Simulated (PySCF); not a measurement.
## How methods differ on the excitation energy of At

At [Xe] 4f14 5d10 6s2 6p5 (2P) → At [Xe] 4f14 5d10 6s1 6p6 (2S), as a difference of total energies. Computed with PySCF 2.14 in ANO-RCC-VTZP (8s7p5d3f2g, 93 functions), with the spin-free X2C one-electron Hamiltonian (Gaussian nucleus). Correlated levels: valence: [Xe] 4f14 5d10 frozen; valence and next inner shell: [Kr] 4d10 4f14 frozen. The calculations carry no spin-orbit coupling.

```
                                method  excitation energy (eV)
                                   UHF                  14.708
                                   LDA                  12.676
                                   PBE                  12.641
                                  PBE0                  13.183
                                r2SCAN                  13.027
                         MP2 (valence)                  13.085
                     SCS-MP2 (valence)                  12.878
    MP2 (valence and next inner shell)                  12.600
SCS-MP2 (valence and next inner shell)                  12.443
```

Problem. How much does correlation contribute at MP2 (valence and next inner shell)?

Solution. 12.600 − (14.708) = -2.108 eV, measured against UHF.

A first-order spin-orbit estimate (lowest level to lowest level, LS coupling) adds 0.841 eV.

The upper state lies above the first ionisation limit, where it may autoionise and the basis confines it.
